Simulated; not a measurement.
Reactions of `C[B](C)[InH2]`.

Isolated molecules relaxed with PBE0-D4/def2-TZVP; ΔE leaves out vibrations. CBS: MP2 limit from def2 TZ/QZ plus the TZ coupled-cluster correction, frozen cores. This one scheme is used for every species, atoms too. For atomizations the MP2-based limit and the directly extrapolated one differ by several kJ/mol either way, and by 10 to 25 for some Ge, Se and Sn compounds, so smaller differences from it don't rank the levels. Functionals use def2-TZVPP. B3LYP here is the variant with VWN-RPA as its local correlation; programs differ in this. No spin–orbit coupling; open shells (•) take unrestricted orbitals. Spin–orbit coupling would lower the free atoms: a little for B, C; strongly for In. Elements past krypton have def2 core potentials. For In, Se, Zr outer-core shells are correlated without core-valence functions, so the limit isn't a true one: a few kJ/mol of doubt a bond, and 10 to 20 or more in all where bonds break to atoms. Scalar relativity is left out up to krypton. One conformer a species, not always the lowest. Close contacts that the SMILES don't draw, and that count in the energies: H···Zr 2.72 Å in `C[Se][Zr]([F])([F])[Cl]`; S···B 2.08 Å in `CB(C)SS`.

| reaction | B3LYP-D4 (kcal/mol) | CCSD(T)/CBS(def2) (kcal/mol) |
| --- | --- | --- |
| `C[B](C)[InH2]` + `BC1CO1` → `BC1(C)CO1` + `C[BH][InH2]` | 8.9 | 8.4 |
| `C[B](C)[InH2]` + `[F][Zr]([F])([Cl])[SeH]` → `C[Se][Zr]([F])([F])[Cl]` + `C[BH][InH2]` | 13.5 | 13.2 |
| `C[B](C)[InH2]` + `C=C([SiH3])SC` → `CSB(C)C` + `C=[C]([SiH3])[InH2]` | -30.8 | -32.6 |
| `C[B](C)[InH2]` + `SS` → `CB(C)SS` + `[InH3]` | -15.6 | -16.8 |
| `C[B](C)[InH2]` + NH₃ → `CB(C)N` + `[InH3]` | -36.0 | -33.8 |
| `C[B](C)[InH2]` + `CO[SiH2]CF` → `C[B]([InH2])CF` + `CO[SiH2]C` | -7.3 | -7.6 |
| `C[B](C)[InH2]` → B• + 2 C• + 8 H• + In• | 954.7 | 953.4 |
| `C[B](C)[InH2]` → `C[B]C`• + `[InH2]`• | 62.8 | 70.0 |
| `C[B](C)[InH2]` + `CS(=O)(=O)c1ccccc1` → `C[BH][InH2]` + `Cc1ccc(S(C)(=O)=O)cc1` | 9.0 | 9.2 |
| `C[B](C)[InH2]` + `C=CB(C)N` → `C=C[B](C)[InH2]` + `CB(C)N` | -1.3 | -1.5 |

Largest T1 diagnostic: 0.018, for `[InH2]`•.

Wall times of runs on species here (3 to 21 atoms): PBE0-D4/def2-TZVPP single point (23 runs), 0.46 to 6.5 s each on 2 to 4 threads, plus one NVIDIA H100 GPU for 3 of the runs; PBE0-D4/def2-TZVP vibrational analysis (19 runs), 7.5 s to 5.2 min each on 2 to 4 threads, plus one NVIDIA H100 GPU for one of the runs. They ran on various AMD EPYC, Arm Neoverse and Intel Xeon processors (where recorded). Some hosts and some GPUs were shared with other jobs. The program was a development build.
